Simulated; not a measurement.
Reaction (redistribution): `F[SiH2][CH2][GeH3]` + `[CH3][Ga]([CH3])[OH]` → `O[SiH2][CH2][GeH3]` + `[CH3][Ga]([CH3])[F]`

Isolated molecules relaxed with PBE0-D4/def2-TZVP; ΔE leaves out vibrations. CCSD(T)/CBS adds triple-zeta CCSD(T) − MP2 to the extrapolated MP2 energy (def2 sets, frozen cores). Functionals use def2-TZVPP. For Ga, Ge outer-core shells are correlated without core-valence functions, which leaves a few kJ/mol of doubt a bond. Scalar relativity is left out up to krypton. One conformer a species, not always the lowest.

`F[SiH2][CH2][GeH3]`:

Z-matrix (Å, degrees):
```
Si
C 1 1.849
F 1 1.604 2 110.2
H 1 1.484 2 111.0 3 118.7
H 1 1.484 2 110.9 3 -118.7
Ge 2 1.964 1 113.7 3 179.8
H 2 1.094 1 109.8 3 59.0
H 2 1.094 1 109.9 3 -59.3
H 6 1.538 2 110.0 1 60.4
H 6 1.537 2 109.5 1 -179.6
H 6 1.538 2 110.0 1 -59.7
```

`[CH3][Ga]([CH3])[OH]`:

Z-matrix (Å, degrees):
```
C
Ga 1 1.957
H 1 1.093 2 110.7
H 1 1.090 2 110.3 3 -120.4
H 1 1.093 2 110.9 3 119.0
C 2 1.967 1 129.2 3 -60.2
O 2 1.800 1 112.8 3 119.6
H 6 1.091 2 112.0 1 -175.4
H 6 1.093 2 110.1 1 64.0
H 6 1.093 2 110.5 1 -54.2
H 7 0.959 2 114.3 1 -180.0
```

`O[SiH2][CH2][GeH3]`:

```xyz
12

O     0.030    1.250   -1.747
Si    0.725   -0.171   -1.274
C    -0.116   -0.902    0.217
Ge   -0.452    0.399    1.646
H    -0.830    1.215   -2.167
H     0.707   -1.153   -2.397
H     2.126    0.177   -0.937
H    -1.071   -1.359   -0.060
H     0.515   -1.700    0.621
H    -1.588    1.351    1.236
H    -0.863   -0.331    2.938
H     0.818    1.222    1.924
```

`[CH3][Ga]([CH3])[F]`:

Cartesian coordinates in Å:
```
C 0.135 -1.715 -0.575
Ga -0.434 -0.060 0.295
C 0.250 1.771 0.300
F -1.877 -0.266 1.305
H 0.246 -1.571 -1.652
H 1.104 -2.035 -0.185
H -0.594 -2.505 -0.393
H -0.424 2.424 0.855
H 1.237 1.807 0.767
H 0.357 2.149 -0.719
```

```json
{"level": "revPBE", "ΔE (kJ/mol)": "7.9"}
{"level": "BLYP", "ΔE (kJ/mol)": "8.6"}
```

(1) What does CCSD(T)/CBS give? (An estimate is asked.)

Largest T1 diagnostic among the species: 0.013.

Answers

(1) The calculation gave: +13.5 kJ/mol. The listed levels differ from it by -5.6, -4.9 kJ/mol.

In def2-TZVPP, CCSD(T) changes the Hartree–Fock value by +6.4 kJ/mol (the triples alone add +0.6 kJ/mol) and MP2 changes it by +7.2 kJ/mol. At CCSD(T), def2-SVP lies −9.5 kJ/mol from the extrapolated value and def2-TZVPP −1.9 kJ/mol.

CCSD(T)/CBS has its own doubt, a few kJ/mol and more with outer-core shells, so smaller differences from it don't rank the levels.

Wall times of runs on species here (10 to 12 atoms): PBE0-D4/def2-TZVPP single point (4 runs), 1.5 to 6.5 s each; CCSD(T)/def2-SVP single point (4 runs), 3 to 14 s each; PBE0-D4/def2-TZVP relaxation (4 runs), 7.5 to 78 s each; CCSD(T)/def2-TZVPP single point (4 runs), 29 s to 6.7 min each; PBE0-D4/def2-TZVP vibrational analysis (4 runs), 67 s to 4.9 min each. They ran on 4 threads (processor not recorded). The program was a development build.
